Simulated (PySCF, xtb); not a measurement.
In(H)(OH)2(SH2) (H₅InO₂S), SMILES S.[OH][InH][OH] (of its parts, which are bonded in the computed structure), neutral, multiplicity 1. Other conformers were not sampled.

Harmonic wavenumbers (cm⁻¹) from GFN2-xTB (xtb 6.7.1) at its own minimum, in rising order: 72, 121, 141, 151, 195, 196, 254, 338, 405, 408, 439, 483, 485, 632, 663, 1099, 1660, 2416, 2432, 3700, 3703.

**Question.** What does PySCF 2.14.0 with B3LYP-D3(BJ)/def2-SVP give at its own minimum? (The exact figures need the calculation; the answer reports its results.)

**Answer.** 26, 126, 134, 155, 200, 229, 342, 417, 417, 484, 486, 567, 577, 757, 790, 1226, 1803, 2566, 2574, 3834, 3834. Paired by order, the mean absolute difference is 79 cm⁻¹ and the zero-point energies are 28.6 and 30.8 kcal/mol.
